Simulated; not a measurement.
All-electron atom: N4+ in 1s1 2s2 (not the ground configuration). Method: non-relativistic Kohn-Sham, OLYP, spin-polarised, spherical densities, point nucleus; open shells are filled with parallel spins first; computed with a radial shooting solver on a logarithmic mesh with Libxc functionals.

Normalised radial functions P(r) = r R(r), r in bohr:

```
   r/bohr * 2s up, o 2s down (the largest magnitude, 1.08, reaches the edge; | marks zero, & curves that meet)
 0.007914                             | &
 0.009666                             |  &
  0.01171                             |  &
  0.01419                             |   &
  0.01733                             |   &
    0.021                             |    &
  0.02545                             |     &
  0.03108                             |      &
  0.03766                             |       &
    0.046                             |        &
  0.05574                             |         &
  0.06753                             |          *o
  0.08249                             |           &
  0.09995                             |            &
   0.1221                             |            &
   0.1479                             |           &
   0.1792                             |         *o
   0.2189                             |      *o
   0.2652                             |  *o
   0.3214                          *o |
   0.3925                    *o       |
   0.4756             *o              |
   0.5809       *o                    |
   0.7039   &                         |
   0.8529  &                          |
    1.042    &                        |
    1.262         &                   |
    1.529               &             |
    1.868                     &       |
    2.263                         &   |
    2.765                           o*|
     3.35                             &
```

2s up: eigenvalue -98.354 eV, 1 radial node at r = 0.294 bohr, <r> = 0.974 bohr, 90 % of the charge inside 1.50 bohr. 2s down: eigenvalue -97.019 eV, 1 radial node at r = 0.303 bohr, <r> = 0.985 bohr, 90 % of the charge inside 1.51 bohr.

Timing: the calculation behind this took 0.07 s of wall time on one thread (processor not recorded).
